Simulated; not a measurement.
Reactions of C$_{2}$H$_{7}$ClOSi, SMILES `CC(Cl)[SiH2]O`.

Computed with an electronic-structure code on PBE0-D4/def2-TZVP structures; ΔE is electronic, products minus reactants. CCSD(T)/CBS adds triple-zeta CCSD(T) − MP2 to the extrapolated MP2 energy (def2 sets, frozen cores). This one scheme is used for every species. Functionals use def2-TZVPP. Triplets are unrestricted, without spin–orbit coupling. For Ge outer-core shells are correlated without core-valence functions, which leaves a few kJ/mol of doubt a bond. Scalar relativity is left out up to krypton. One conformer a species, not always the lowest.

```csv
reaction,PBE-D4 (kJ/mol)
`CC(Cl)[SiH2]O` → `OC[SiH2]CCl`,156
`CC(Cl)[SiH2]O` + H₂ → `CC([SiH3])Cl` + H₂O,72
`CC(Cl)[SiH2]O` + `FB(F)F` → `O[SiH2]B(F)F` + `CC(F)Cl`,210
`CC(Cl)[SiH2]O` → `[CH2]` (triplet) + `O[SiH2]CCl`,449
`CC(Cl)[SiH2]O` + `N[SiH2]N` → `N[SiH2]N[SiH2]O` + `CCCl`,-71
`CC(Cl)[SiH2]O` + GeH₄ → `C[CH](Cl)[GeH3]` + `O[SiH3]`,28
`CC(Cl)[SiH2]O` + `O[SiH](O)O` → `O[SiH2]O[SiH](O)O` + `CCCl`,-120
`CC(Cl)[SiH2]O` + H₂O → `CC(O)[SiH2]O` + HCl,39
`CC(Cl)[SiH2]O` → `OCC[SiH2]Cl`,14
`CC(Cl)[SiH2]O` → `CCO[SiH2]Cl`,-84
```

Give the CCSD(T)/CBS values in the same order. (Estimate.)

The calculation gave: 176, 76, 236, 443, -79, 21, -134, 45, 21, -87 kJ/mol.

Largest T1 diagnostic: 0.013, for `O[SiH2]B(F)F`.

Wall times of runs on species here: PBE0-D4/def2-TZVP vibrational analysis (19 runs), 0.15 s to 5.1 min each. They ran on 2 to 4 threads of various AMD EPYC, Arm Neoverse and Intel Xeon processors (where recorded). Some shared hosts; development build.
